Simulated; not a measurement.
Reactions of C$_{2}$H$_{8}$BNO, SMILES `CCB(N)O`.

Program: an electronic-structure code. Geometries: PBE0-D4/def2-TZVP. ΔE: electronic, gas phase. CBS: MP2 limit from def2 TZ/QZ plus the TZ coupled-cluster correction, frozen cores. This one scheme is used for every species. def2 core potentials past Kr. For I, In, Se, Sn outer-core shells are correlated without core-valence functions, which leaves a few kJ/mol of doubt a bond. Scalar relativity is left out up to krypton. One conformer a species, not always the lowest.

```json
{"reaction": "`CCB(N)O` + `IC1C=C1` → `NB(O)C1C=C1` + `CCI`", "CCSD/CBS(def2) (eV)": "0.01", "CCSD(T)/CBS(def2) (eV)": "0.01"}
{"reaction": "`CCB(N)O` + H₂Se → `NB(O)[SeH]` + ethane", "CCSD/CBS(def2) (eV)": "-0.55", "CCSD(T)/CBS(def2) (eV)": "-0.56"}
{"reaction": "`CCB(N)O` + `[OH][Sn]([OH])([Cl])[Cl]` → `C[O][Sn]([OH])([Cl])[Cl]` + `CB(N)O`", "CCSD/CBS(def2) (eV)": "0.42", "CCSD(T)/CBS(def2) (eV)": "0.42"}
{"reaction": "`CCB(N)O` + `C[O][In]([F])[F]` → `CCB(O)OC` + `[NH2][In]([F])[F]`", "CCSD/CBS(def2) (eV)": "-0.38", "CCSD(T)/CBS(def2) (eV)": "-0.37"}
{"reaction": "`CCB(N)O` + `CNBCl` → `CCN(C)BCl` + `NBO`", "CCSD/CBS(def2) (eV)": "0.46", "CCSD(T)/CBS(def2) (eV)": "0.44"}
{"reaction": "`CCB(N)O` + `[NH2][SnH3]` → `CC[NH][SnH3]` + `NBO`", "CCSD/CBS(def2) (eV)": "0.62", "CCSD(T)/CBS(def2) (eV)": "0.62"}
{"reaction": "`CCB(N)O` + `C=C[Si](O)(Cl)O[SiH3]` → `CCB(O)O[SiH3]` + `C=C[Si](N)(O)Cl`", "CCSD/CBS(def2) (eV)": "0.35", "CCSD(T)/CBS(def2) (eV)": "0.34"}
{"reaction": "`CCB(N)O` + `NC(S)O[SiH3]` → `CCB(N)N` + `OC(S)O[SiH3]`", "CCSD/CBS(def2) (eV)": "0.37", "CCSD(T)/CBS(def2) (eV)": "0.37"}
{"reaction": "`CCB(N)O` + H₂O → `NB(O)CO` + CH₄", "CCSD/CBS(def2) (eV)": "0.49", "CCSD(T)/CBS(def2) (eV)": "0.50"}
{"reaction": "`CCB(N)O` + `NC(=O)CO` → `NB(O)CO` + `CCC(N)=O`", "CCSD/CBS(def2) (eV)": "0.07", "CCSD(T)/CBS(def2) (eV)": "0.08"}
```

Largest T1 diagnostic: 0.017, for `C[O][In]([F])[F]`.

Wall times of runs on species here (3 to 15 atoms): PBE0-D4/def2-TZVP relaxation (29 runs), 0.8 s to 1.8 min each on 2 to 4 threads, plus one NVIDIA H100 GPU for 6 of the runs; PBE0-D4/def2-TZVP vibrational analysis (21 runs), 0.8 s to 3.5 min each on 2 to 4 threads. They ran on various AMD EPYC, Arm Neoverse and Intel Xeon processors (where recorded). Some hosts and some GPUs were shared with other jobs. The program was a development build.
